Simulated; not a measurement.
All-electron atom: No III in [Rn] 5f11.5 6d1 7s1 7p0.5 (fractional occupations, a model configuration).

All-electron calculation, scalar-relativistic Kohn-Sham, r2SCAN, spin-polarised, spherical densities, finite nucleus; open shells are filled with parallel spins first (spin-orbit coupling, left out, can overturn this in heavy ions); meta-GGA in the generalised Kohn-Sham scheme; Fermi nuclear charge, rms radius 5.9 fm (estimated from 0.836 A^(1/3) + 0.57 fm). Program: a radial shooting solver on a logarithmic mesh with Libxc functionals.

Energy parts (eV):
total: -994420.07
kinetic: 1229023.54
electron-nucleus: -2569494.86
Hartree: 361566.80
exchange-correlation: -15515.56

Orbitals (lengths in bohr, moments of r in powers of bohr; <r^-3> diverges for s and p1/2; r(max) is where P^2 peaks):
orbital  occ.  eigenvalue (eV)    r(max)  <r^-3>
1s up       1        -150129.2  0.006631       -
1s down     1        -150129.2  0.006631       -
2s up       1        -29317.53   0.04083       -
2s down     1        -29317.49   0.04083       -
2p up       3        -23341.38   0.03612   74760
2p down     3        -23341.34   0.03612   74760
3s up       1        -7678.277    0.1165       -
3s down     1        -7677.656    0.1165       -
3p up       3        -6052.901    0.1220   18940
3p down     3        -6052.228    0.1220   18940
3d up       5        -4860.040    0.1005    1884
3d down     5        -4859.503    0.1005    1884
4s up       1        -2100.367    0.2584       -
4s down     1        -2100.053    0.2584       -
4p up       3        -1570.487    0.2812    5262
4p down     3        -1570.296    0.2813    5259
4d up       5        -1113.595    0.2837   487.2
4d down     5        -1113.340    0.2838   487.0
4f up       7        -658.4328    0.2424   112.7
4f down     7        -657.8960    0.2425   112.6
5s up       1        -513.2183    0.5250       -
5s down     1        -511.5498    0.5245       -
5p up       3        -343.3647    0.5889    1363
5p down     3        -341.1524    0.5882    1370
5d up       5        -184.6682    0.6535   108.0
5d down     5        -182.1450    0.6526   108.5
6s up       1         -95.4756     1.086       -
6s down     1         -93.5230     1.088       -
6p up       3         -53.7366     1.310   228.0
6p down     3         -52.0478     1.312   227.4
5f up       7         -38.5029    0.7713   14.83
5f down   4.5         -36.0049    0.7713   14.79
7s up       1         -21.3399     2.610       -
6d up       1         -19.8739     1.818   9.068
7s down     0         -17.8041     2.604       -
6d down     0         -17.4351     1.776   9.789
7p up     0.5         -13.5268     3.323   33.48

The highest occupied level is 7p up at -13.527 eV. The configuration is held as typed, so some empty levels lie below it. Spin moment in Bohr magnetons: 5. The spin density at the nucleus is 609.9 e/bohr^3 (1s 2.4, 2s -2.3, 3s -27.5, 4s 39.2, 5s -91.0, 6s 58.3, 7s 630.7). The density falls to 0.001 e/bohr^3 at r = 4.43 bohr. The electron density at the nucleus is 1.636e+07 e/bohr^3 (large components only). Summed over all electrons, <r^2> = 65.37 bohr^2, which gives a Langevin (diamagnetic) susceptibility term of -51.8 x 10^-6 cm^3/mol.

Cost: the calculation behind this took 0.26 s (wall time) on one thread (processor not recorded).
